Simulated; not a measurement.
Values are calculated unless marked as measured or tabulated.
Fractional charge and spin in the 6p shell of nobelium: the spin-up occupation runs from 2 to 3 and the spin-down occupation from 2 to 3; the fullest corner is No, [Hg] 5f14 7s2 6p(up 3, down 3). Code: a radial shooting solver on a logarithmic mesh with Libxc functionals. Model: scalar-relativistic Kohn-Sham, r2SCAN, spin-polarised, spherical densities, finite nucleus; meta-GGA in the generalised Kohn-Sham scheme; Fermi nuclear charge, rms radius of each element as measured or else 0.836 A^(1/3) + 0.57 fm. Energy (eV) minus the two flat planes that join the four corners (they meet along the diagonal where the two added fractions sum to one electron); zero is where a piecewise linear energy would lie.

\begin{tabular}{lrrr}
down \ up & 2 & 2.5 & 3 \\ \hline
2 & 0.000 & -1.420 & 0.000 \\
2.5 & -1.420 & 0.308 & -1.271 \\
3 & 0.000 & -1.271 & 0.000 \\
\end{tabular}

Corners above the fullest one (they belong to No+ and the next ion): (up 3, down 2) 31.488 eV, (up 2, down 3) 31.488 eV, (up 2, down 2) 75.010 eV. With half an added electron in each spin the energy lies 0.308 eV from the planes, and with half an added electron in spin up alone -1.420 eV. The planes are only a guide here: the flat-plane condition holds for ground states with one frontier orbital, while this shell lies below other occupied shells, so the corners above the fullest one are inner-hole states and not the ground states of those ions.

Timing: 6 timed runs behind this took 0.4 to 6.2 s of wall time each (median 0.45 s), on one thread (processor not recorded).
